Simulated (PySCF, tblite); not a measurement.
C5H12F3PSi.
Z-matrix (Å and degrees, GFN2-xTB geometry), rows numbered from 1:
```
C 
Si  1  1.8977
C   2  1.9062  1  109.44
P   2  2.2727  1  106.92  3   116.27
C   4  1.8511  2   99.15  1  -162.67
C   4  1.8778  2   99.96  1   100.46
C   6  1.5007  4  110.09  2   -78.18
F   7  1.3469  6  112.59  4  -164.14
F   7  1.3449  6  112.72  4    76.41
F   7  1.3388  6  112.81  4   -43.95
H   1  1.0850  2  110.96  3    60.18
H   1  1.0844  2  111.64  3  -179.60
H   1  1.0868  2  110.80  3   -59.60
H   2  1.4789  1  112.05  3  -120.65
H   3  1.0853  2  112.28  1  -175.27
H   3  1.0864  2  110.83  1    64.19
H   3  1.0848  2  110.58  1   -55.03
H   5  1.0889  4  109.13  2  -169.61
H   5  1.0863  4  108.31  2    72.66
H   5  1.0880  4  112.02  2   -48.20
H   6  1.0922  4  112.79  2    43.66
H   6  1.0936  4  108.18  2   164.47
```

Method: PBE0/pcSseg-1 in PySCF (dipole) on a GFN2-xTB geometry, gas phase.

Take the most abundant isotopes and a rigid rotor. The values belong to one conformer with, in the numbering `[CH3:1][SiH:2]([CH3:3])[P:4]([CH3:5])[CH2:6][C:7]([F:8])([F:9])[F:10]`, C1–Si2–P4–C5 -163°, Si2–P4–C6–C7 -78°.

What are A, B and C (GHz)?

Ia = 352.13, Ib = 800.85, Ic = 993.34 u·Å²; 505379 MHz·u·Å²/I gives 1435, 631.1 and 508.8 MHz, that is A = 1.4352, B = 0.6311, C = 0.5088 GHz.

Classify the top.

An asymmetric top; Ray's κ = -0.736.

Is it planar, by Δ = Ic − Ia − Ib?

Not planar: Δ = Ic − Ia − Ib = -159.65 u·Å². For a rigid frame Δ = −2 Σ m c², so Σ m c² = 79.82 u·Å² lies off the ab plane: 12.41 from hydrogen and 67.41 from heavier atoms. The atom farthest from that plane is 1.80 Å away.

Give the other two planar moments, Paa and Pbb, and the rms extents of the mass along the axes.

Paa = Σ m a² = (Ib + Ic − Ia)/2 = 721.03 and Pbb = Σ m b² = (Ia + Ic − Ib)/2 = 272.31 u·Å². With the mass M = 188.04 u, the rms extents √(P/M) along a, b and c are 1.96, 1.20, 0.65 Å.

Predict some low-J microwave lines.

The dipole components are |μa| = 2.24 D, |μb| = 1.45 D, |μc| = 1.21 D. The squared components, which scale the intensities, stand as 1.00 : 0.42 : 0.29 (a : b : c). Some lines, for components of 0.1 D or more:

```csv
type,branch,"J(Ka,Kc)",MHz,lower level (cm⁻¹)
a,Q,"3(1,2) ← 3(1,3)",733,0.244
b,Q,"1(1,0) ← 1(0,1)",926,0.038
b,Q,"4(1,3) ← 4(0,4)",1625,0.374
b,Q,"4(2,2) ← 4(1,3)",2196,0.428
b,R,"2(1,2) ← 1(0,1)",2961,0.038
a,R,"4(2,3) ← 3(2,2)",4549,0.344
c,R,"2(2,0) ← 1(1,0)",4827,0.069
b,R,"4(1,4) ← 3(0,3)",4846,0.226
b,R,"3(2,2) ← 2(1,1)",5832,0.149
b,Q,"4(4,0) ← 4(3,1)",6030,0.641
b,R,"4(4,1) ← 3(3,0)",10618,0.488
```

Estimate the classical rotational partition function at 25 K, 50 K and 298.15 K.

Point group C1, symmetry number σ = 1; q = (√π/σ)·√((kT/h)³/(ABC)), k/h = 20836.6 MHz/K: 31000 at 25 K, 87800 at 50 K, 1280000 at 298.15 K.

Its lowest GFN2-xTB frequency is 7 cm⁻¹, too small to tell a flat minimum from a shallow saddle. Zero-point vibration and centrifugal distortion are left out. A rigid rotor knows nothing of internal rotation, which can split or shift real lines.

One of the runs behind this, the PBE0/pcSseg-1 NMR shielding run (22 atoms in its input), took 3 min of wall time on one thread (processor not recorded).
